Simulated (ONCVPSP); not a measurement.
## Building the ONCV potential for mendelevium (Md) (PBEsol, scalar-relativistic).

```json
{"Element": "mendelevium (Md)", "Generator": "ONCVPSP 4.0.1", "Type": "optimised norm-conserving Vanderbilt (ONCV)", "Functional": "PBEsol", "Relativity": "scalar-relativistic", "Frozen core": "[Xe] 4f14 5d10", "Valence charge": "23", "Reference configuration": "5f13 6s2 6p6 7s1.75 (charge +0.25)", "Partial waves": "6s+7s: rc 1.75 bohr, ncon 4, nbas 7, qcut 5.2 1/bohr, 2 projectors; 6p: rc 2.60 bohr, ncon 3, nbas 7, qcut 4.2 1/bohr, 2 projectors, debl 1 Ha; d scattering state at 0.02 Ha: rc 2.25 bohr, ncon 4, nbas 8, qcut 4.7 1/bohr, 2 projectors, debl 1.7 Ha; 5f: rc 1.10 bohr, ncon 4, nbas 8, qcut 12.7 1/bohr, 2 projectors, debl 1.8 Ha", "Local potential": "polynomial inside 1.10 bohr (lpopt 5, dvloc0 4 Ha)", "Core correction": "Teter function, parameters optimised by the program"}
```

In the d channel the program set the typed energies aside and used 0.050, 1.750 Ha.

All-electron outer shells of the reference configuration (PBEsol, scalar-relativistic, ld1.x):

```csv
shell,level (eV),outermost node (bohr),outermost maximum (bohr)
6s,-63.73,0.65,1.12
6p,-26.95,0.75,1.38
5f,-7.03,0.36,0.81
7s,-5.43,1.47,3.11
```

Calculated quality:

| Quantity | Value |
| --- | --- |
| Cutoffs needed | 74 Ha and 132 Ha (the cutoffs (Ha) at which the residual kinetic energy of the hardest occupied pseudo-wave falls to 1 and 0.1 mHa per electron) |
| Ghost test | ghosts flagged at negative energy: s at -73.1 eV; GHOST(+) flagged for p at 41.3 eV, d at 150.4 eV; a true bound ghost makes a file unfit for plane-wave use |
| Largest excitation error | -35 meV (all-electron minus pseudo) for 5f14 6s2 6p6 7s0, out of 4 test configurations |
| rms error of d²Exc/dni dnj | 3.92 mHa without and 0.78 mHa with the model core |

Generation and tests took about 25 s on one core of a shared server CPU.
